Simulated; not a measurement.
The numbers below are computed, except where a source is named.
Species: Es IV. Configuration: [Rn] 5f10 (the NIST ground configuration). Level of theory: Dirac Kohn-Sham, revPBE, spin-unpolarised, spherical densities, point nucleus; open shells are shared between the two j in proportion to 2j + 1 (a radial shooting solver on a logarithmic mesh with Libxc functionals).

Normalised radial functions P(r) = r R(r) (large component), r in bohr:

| r | 6p3/2 | 5f7/2 |
|---|---|---|
| 0.0022 | 0.0066 | 0.0000 |
| 0.003415 | 0.0142 | 0.0000 |
| 0.005303 | 0.0292 | 0.0000 |
| 0.008234 | 0.0568 | 0.0001 |
| 0.01278 | 0.1008 | 0.0005 |
| 0.01985 | 0.1530 | 0.0022 |
| 0.03082 | 0.1715 | 0.0097 |
| 0.04786 | 0.0774 | 0.0377 |
| 0.07431 | -0.1409 | 0.1228 |
| 0.1154 | -0.2204 | 0.3068 |
| 0.1792 | 0.1233 | 0.5143 |
| 0.2782 | 0.2985 | 0.4151 |
| 0.4319 | -0.2883 | -0.2278 |
| 0.6707 | -0.3393 | -0.9136 |
| 1.041 | 0.5890 | -0.9588 |
| 1.604 | 0.9038 | -0.5723 |
| 2.491 | 0.4260 | -0.2080 |
| 3.867 | 0.0695 | -0.0404 |

6p3/2: eigenvalue -48.700 eV, 4 radial nodes at r = 0.0568, 0.159, 0.360, 0.800 bohr, <r> = 1.64 bohr, 90 % of the charge inside 2.36 bohr. 5f7/2: eigenvalue -32.654 eV, 1 radial node at r = 0.380 bohr, <r> = 1.11 bohr, 90 % of the charge inside 1.77 bohr.

Cost: the calculation behind this took 0.22 s of wall time on one thread (processor not recorded).
